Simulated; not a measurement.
Reaction (ligand exchange at the Si–N bond): `O=C(S)N[SiH3]` + `[OH][Sn][F]` → `[F][Sn][O][SiH3]` + `NC(=O)S`

Computed with an electronic-structure code on PBE0-D4/def2-TZVP structures; ΔE is electronic, products minus reactants. CCSD(T)/CBS is the MP2 limit (def2-TZVPP, def2-QZVPP) plus CCSD(T) − MP2 in def2-TZVPP, frozen cores. DFT in def2-TZVPP. def2 core potentials past Kr. For Sn outer-core shells are correlated without core-valence functions, which leaves a few kJ/mol of doubt a bond. One conformer a species, not always the lowest.

`O=C(S)N[SiH3]`:

Cartesian coordinates in Å:
```
O -1.116 -1.530 0.017
C 0.009 -1.169 -0.231
S 1.196 -2.374 -0.803
N 0.398 0.124 -0.088
Si -0.806 1.276 0.478
H 2.253 -1.558 -0.945
H 1.346 0.381 -0.305
H -1.935 1.370 -0.473
H -0.061 2.560 0.518
H -1.282 0.920 1.833
```

`[OH][Sn][F]`:

Cartesian coordinates in Å:
```
O 0.438 -0.812 -0.204
Sn -0.002 0.969 0.512
F -1.731 1.014 -0.354
H 1.294 -1.170 0.047
```

`[F][Sn][O][SiH3]`:

Cartesian coordinates in Å:
```
F 1.467 1.919 -1.016
Sn 1.092 2.049 0.887
O 0.024 0.406 0.976
Si -0.513 -0.804 0.007
H -1.384 -0.275 -1.078
H 0.622 -1.542 -0.609
H -1.306 -1.754 0.832
```

`NC(=O)S`:

```xyz
7

N     0.549    0.633   -0.352
C    -0.391    0.206    0.528
O    -0.925    0.910    1.343
S    -0.820   -1.534    0.466
H     0.800    0.090   -1.157
H     0.699    1.628   -0.389
H     0.088   -1.933   -0.439
```

| level | ΔE (kJ/mol) |
| --- | --- |
| ωB97X-V | -60.2 |
| PBE | -53.4 |
| MP2/def2-TZVPP | -58.5 |
| HF/CBS(def2) | -76.1 |

(1) What does CCSD(T)/CBS give? (Estimate.)

Largest T1 diagnostic among the species: 0.018.

## Answers

(1) The calculation gave: -57.1 kJ/mol. The listed levels differ from it by -3.1, 3.7, -1.4, -19.0 kJ/mol.

In def2-TZVPP, CCSD(T) changes the Hartree–Fock value by +18.2 kJ/mol (the triples alone add +3.1 kJ/mol) and MP2 changes it by +17.7 kJ/mol. From PBE to PBE0 (25 % exact exchange), in def2-TZVPP and without D4, ΔE moves by −4.3 kJ/mol.

CCSD(T)/CBS has its own doubt, a few kJ/mol and more with outer-core shells, so smaller differences from it don't rank the levels.

Wall times of runs on species here (4 to 10 atoms): PBE0-D4/def2-TZVPP single point (4 runs), 0.7 to 6.5 s each on 2 to 4 threads; MP2/def2-QZVPP single point (2 runs), 11 to 20 s each on 2 to 4 threads; CCSD(T)/def2-TZVPP single point (4 runs), 9 s to 2.2 min each on 2 to 4 threads, plus one NVIDIA H100 GPU for one of the runs; CCSD(T)/def2-QZVPP single point (2 runs), 25 to 86 s each on 2 to 4 threads, plus one NVIDIA H100 GPU for one of the runs. They ran on Arm Neoverse V1 or Arm Neoverse V2 (where recorded). Some hosts and some GPUs were shared with other jobs. The program was a development build.
